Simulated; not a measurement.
The numbers below are computed, except where a source is named.
N3+, 4 electrons, occupied as [He] 2s2.

Level of theory: non-relativistic Kohn-Sham, exchange-only LDA, spin-unpolarised, spherical densities, point nucleus (a radial shooting solver on a logarithmic mesh with Libxc functionals).

Energy parts (eV):
total: -1372.224
kinetic: 1372.224
electron-nucleus: -3014.091
Hartree: 390.566
exchange: -120.924

Orbitals (lengths in bohr, moments of r in powers of bohr; r(90%) holds 90 % of the orbital's charge):
[
 {"orbital": "1s", "occ.": "2", "eigenvalue (eV)": "-444.8332", "r(90%)": "0.413"},
 {"orbital": "2s", "occ.": "2", "eigenvalue (eV)": "-66.1500", "r(90%)": "1.72"}
]

The highest occupied level is 2s at -66.150 eV. The electron density at the nucleus is 208.9 e/bohr^3.

The run behind this took 0.04 s on one thread (processor not recorded).
